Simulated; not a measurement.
Geometry optimisation, DFT r2SCAN, scalar-relativistic, plane waves, PAW.

input.yaml

```yaml
crystal:
  lattice:
    - [5.048742, 0.0, 0.0]
    - [2.524371, 4.372339, 0.0]
    - [0.0, 0.0, 16.776426]
  atoms:
    - { symbol: H, position: [0.1666667, 0.1666667, 0.0596075] }
    - { symbol: H, position: [0.6666667, 0.1666667, 0.0596075] }
    - { symbol: H, position: [0.1666667, 0.6666667, 0.0596075] }
    - { symbol: H, position: [0.6666667, 0.6666667, 0.0596075] }
    - { symbol: C, position: [0.1666667, 0.1666667, 0.1251757] }
    - { symbol: C, position: [0.6666667, 0.1666667, 0.1251757] }
    - { symbol: C, position: [0.1666667, 0.6666667, 0.1251757] }
    - { symbol: C, position: [0.6666667, 0.6666667, 0.1251757] }
    - { symbol: C, position: [-0.1666667, 0.3333333, 0.1558905] }
    - { symbol: C, position: [0.3333333, 0.3333333, 0.1558905] }
    - { symbol: C, position: [-0.1666667, 0.8333333, 0.1558905] }
    - { symbol: C, position: [0.3333333, 0.8333333, 0.1558905] }
    - { symbol: C, position: [-0.1666667, 0.3333333, 0.248035] }
    - { symbol: C, position: [0.3333333, 0.3333333, 0.248035] }
    - { symbol: C, position: [-0.1666667, 0.8333333, 0.248035] }
    - { symbol: C, position: [0.3333333, 0.8333333, 0.248035] }
    - { symbol: C, position: [0.0, 0.0, 0.2787498] }
    - { symbol: C, position: [0.5, 0.0, 0.2787498] }
    - { symbol: C, position: [0.0, 0.5, 0.2787498] }
    - { symbol: C, position: [0.5, 0.5, 0.2787498] }
    - { symbol: H, position: [0.0, 0.5, 0.344318] }
    - { symbol: H, position: [0.5, 0.5, 0.344318] }
    - { symbol: Al, position: [0.8296672, 0.5004781, 0.4206156] }
    - { symbol: Cl, position: [1.2490435, 0.1005397, 0.4391237] }
    - { symbol: Cl, position: [0.8102238, 0.919848, 0.4391237] }
    - { symbol: Cl, position: [0.4297343, 0.4810468, 0.4391237] }
basis:
  ecutwfc: 500.0
kpoints:
  mp_grid: { grid: [3, 3, 1] }
hamiltonian:
  xc: r2scan
  pseudopotentials: { kind: paw, paw: { folder: soft_1 } }
scf:
  occupations: { method: gaussian, width: 0.05 }
  lower_state_search: "off"
relax:
  f_tol: 0.03
  max_steps: 60
  adjacent_minimum: "off"
  constraints: [{ sites: [0, 1, 2, 3, 4, 5, 6, 7, 8, 9, 10, 11] }]
output:
  write_density: true
  write_potential: true
  elf: true
  volumetric_format: npy
```

Launched with:

```bash
$ dft run input.yaml --threads 4 --pin off --max-ram 10240MiB --backend cpu --events-out ev --progress --plain --runs-dir out
```

Q: Where does it end, and by what steps?

A: The forces met the threshold. Limits of this set-up: coarse k mesh, thin slab, slab without dipole correction, no dispersion correction for a molecule that may bind weakly, a typed lattice constant that wasn't relaxed here. After 31 steps the energy has fallen by 7.423 eV; Cl26 moved furthest, 4.92 Å. Parted: H21–Al23 (1.54 → 4.06 Å).

```json
{"step": "0", "energy less start (eV)": "0.0000", "largest force component (eV/Å)": "3.989", "accepted": "yes"}
{"step": "2", "energy less start (eV)": "-3.1913", "largest force component (eV/Å)": "2.082", "accepted": "yes"}
{"step": "4", "energy less start (eV)": "-4.1889", "largest force component (eV/Å)": "1.870", "accepted": "yes"}
{"step": "6", "energy less start (eV)": "-5.0588", "largest force component (eV/Å)": "1.363", "accepted": "yes"}
{"step": "8", "energy less start (eV)": "-5.7059", "largest force component (eV/Å)": "0.896", "accepted": "yes"}
{"step": "10", "energy less start (eV)": "-6.1592", "largest force component (eV/Å)": "0.544", "accepted": "yes"}
{"step": "12", "energy less start (eV)": "-6.4769", "largest force component (eV/Å)": "0.307", "accepted": "yes"}
{"step": "14", "energy less start (eV)": "-6.7136", "largest force component (eV/Å)": "0.178", "accepted": "yes"}
{"step": "16", "energy less start (eV)": "-6.8700", "largest force component (eV/Å)": "0.108", "accepted": "yes"}
{"step": "18", "energy less start (eV)": "-6.9551", "largest force component (eV/Å)": "0.194", "accepted": "yes"}
{"step": "20", "energy less start (eV)": "-7.0127", "largest force component (eV/Å)": "0.117", "accepted": "yes"}
{"step": "22", "energy less start (eV)": "-7.0808", "largest force component (eV/Å)": "0.286", "accepted": "yes"}
{"step": "24", "energy less start (eV)": "-7.1909", "largest force component (eV/Å)": "0.436", "accepted": "yes"}
{"step": "26", "energy less start (eV)": "-7.3286", "largest force component (eV/Å)": "0.236", "accepted": "yes"}
{"step": "28", "energy less start (eV)": "-7.4117", "largest force component (eV/Å)": "0.077", "accepted": "yes"}
{"step": "30", "energy less start (eV)": "-7.4203", "largest force component (eV/Å)": "0.054", "accepted": "yes"}
{"step": "31", "energy less start (eV)": "-7.4226", "largest force component (eV/Å)": "0.030", "accepted": "yes"}
```

```xyz
26
Lattice="5.0487 0.0000 0.0000 2.5244 4.3723 0.0000 0.0000 0.0000 16.7764" Properties=species:S:1:pos:R:3
H 1.262 0.729 1.000
H 3.787 0.729 1.000
H 2.524 2.915 1.000
H 5.049 2.915 1.000
C 1.262 0.729 2.100
C 3.787 0.729 2.100
C 2.524 2.915 2.100
C 5.049 2.915 2.100
C 0.000 1.457 2.615
C 2.524 1.457 2.615
C 1.262 3.644 2.615
C 3.787 3.644 2.615
C 0.000 1.424 4.180
C 2.524 1.422 4.180
C 1.261 3.624 4.235
C 3.788 3.625 4.246
C 0.000 -0.036 4.518
C 2.525 -0.032 4.540
C 1.263 2.146 4.684
C 3.786 2.144 4.688
H 1.263 2.134 5.776
H 3.787 2.124 5.781
Al 5.292 0.843 9.492
Cl 5.269 0.021 7.584
Cl 5.284 2.935 9.484
Cl 5.288 0.024 11.399
```

Whether the end is a true minimum wasn't checked by a vibrational analysis.

Run time: 7.6 min on 4 threads of Arm Neoverse V1, with other jobs on the host, peak memory 1.7 GiB.
